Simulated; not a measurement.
Q: All-electron atom: Ds I in [Rn] 5f14 6d9 7s1 (a chosen configuration; the ground configuration is not known). Calculated with a radial shooting solver on a logarithmic mesh with Libxc functionals: Dirac Kohn-Sham, PBEsol, spin-unpolarised, spherical densities, finite nucleus; open shells fill j = l - 1/2 first; Fermi nuclear charge, rms radius 6.05 fm (estimated from 0.836 A^(1/3) + 0.57 fm).

Spin-orbit splittings of the eigenvalues, e(l+1/2) - e(l-1/2), with zeta = 2 splitting/(2l+1) and mean radii in bohr:

| shell | occ. | splitting (eV) | zeta (eV) | <r> j=l-1/2 | <r> j=l+1/2 |
|---|---|---|---|---|---|
| 2p | 6 | 9779 | 6519 | 0.03253 | 0.04556 |
| 3p | 6 | 2354 | 1569 | 0.1021 | 0.1253 |
| 3d | 10 | 411.8 | 164.7 | 0.1069 | 0.1133 |
| 4p | 6 | 665.4 | 443.6 | 0.2324 | 0.2751 |
| 4d | 10 | ? | ? | 0.2667 | 0.2782 |
| 4f | 14 | 32.00 | 9.142 | 0.2577 | 0.2631 |
| 5p | 6 | 187.7 | 125.1 | 0.4790 | 0.5640 |
| 5d | 10 | 26.85 | 10.74 | 0.5996 | 0.6258 |
| 5f | 14 | 5.360 | 1.531 | 0.7451 | 0.7638 |
| 6p | 6 | 36.54 | 24.36 | 1.052 | 1.299 |
| 6d | 9 | 2.405 | 0.9621 | 1.840 | 2.033 |

Estimate the 4d splitting.

A: 109.6 eV (zeta = 43.85 eV).

Run time: the run behind this took 0.24 s of wall time on one thread (processor not recorded).
